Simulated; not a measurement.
Values are calculated unless marked as measured or tabulated.
Species: At. Configuration: [Xe] 4f14 5d10 6s1.5 6p5.5 (fractional occupations, a model configuration). Code: a radial shooting solver on a logarithmic mesh with Libxc functionals. Model: scalar-relativistic Kohn-Sham, PBE, spin-polarised, spherical densities, point nucleus; open shells are filled with parallel spins first (spin-orbit coupling, left out, can overturn this in heavy ions).

Normalised radial functions P(r) = r R(r), r in bohr:

r           5d up  6p down
0.001997   0.0001   0.0034
0.002706   0.0002   0.0055
0.003668   0.0005   0.0090
0.004971   0.0010   0.0144
0.006791   0.0024   0.0230
0.009203   0.0053   0.0355
0.01247    0.0114   0.0528
0.0169     0.0241   0.0742
0.02291    0.0488   0.0959
0.03105    0.0939   0.1083
0.04208    0.1670   0.0956
0.05703    0.2665   0.0416
0.07729    0.3623  -0.0512
0.1047     0.3798  -0.1371
0.142      0.2216  -0.1314
0.1924    -0.1309   0.0114
0.2607    -0.4906   0.1862
0.3534    -0.5173   0.1778
0.4789    -0.0493  -0.0750
0.6491     0.6394  -0.3179
0.8867     1.0598  -0.2298
1.202      0.9625   0.1721
1.629      0.5837   0.5663
2.207      0.2427   0.6999
2.992      0.0661   0.5675
4.054      0.0107   0.3270
5.495      0.0009   0.1344
7.447      0.0000   0.0366

5d up: eigenvalue -40.490 eV, 2 radial nodes at r = 0.174, 0.490 bohr, <r> = 1.12 bohr, 90 % of the charge inside 1.67 bohr. 6p down: eigenvalue -6.692 eV, 4 radial nodes at r = 0.0661, 0.189, 0.445, 1.07 bohr, <r> = 2.63 bohr, 90 % of the charge inside 3.94 bohr.

Cost: the run behind this took 0.36 s of wall time on one thread (processor not recorded).
